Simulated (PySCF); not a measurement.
An unknown shows these calculated signals:

¹H NMR (500 MHz, computed): δ 5.40 (m, 1H), 5.26 (s, 3H), 2.70 (m, 1H), 2.15 (m, 2H), 2.13 (m, 2H).

¹³C{¹H} NMR (computed): δ 129.5 (C), 31.2 (CH2), 14.5 (CH).

- NMR shieldings at PBE0/pcSseg-1/GIAO
- GFN2-xTB structure
- program: PySCF 2.14
- averaged over atoms made equivalent by symmetry, fast rotation or ring inversion, no solvent, no relativistic terms, one conformer

Chemical shifts δ = σref − σ; ¹H (σ = 31.72 ppm), ¹³C (σ = 186.93 ppm) against TMS, all at this level.

Problem. Which of these does the molecule contain: a tert-butyl group, an OH group, a nitrile, a Si–CH3 group, a Si–H bond?

Solution. 
- A tert-butyl group: no.
- An OH group: no.
- A nitrile: yes (δC 129.5).
- A Si–CH3 group: no.
- A Si–H bond: yes (δH 5.40 (m)).

The data belong to `InChI=1S/C4H9NOSi2/c5-1-4-2-8(3-4)6-7/h4,8H,2-3H2,7H3/t4-,8+`; they needn't prove each group on their own.

Carbon signals by region: 1 in the sp2 and nitrile region (100–160 ppm), 2 below 50 ppm.

Shifts are as computed. Against solution values, carbons near 30 ppm lie about +3 ppm off and those near 130 ppm about +5 ppm. Of 1211 compounds with measured shifts, 218 miss one by over three times the rms of a fit or turn the order of signals round; such compounds aren't used in these exercises. No couplings were computed; multiplicities are counted from neighbouring protons, with m where these are inequivalent, close in shift, in a saturated or five-membered ring or joined by F or P, and br s for small geminal =CH2 splittings.

The PBE0/pcSseg-1 NMR shielding run behind this (17 atoms in its input) took 38 s of wall time on one thread of Arm Neoverse V2, with a peak memory of 0.85 GiB. The host was shared with other jobs, which can slow a run.
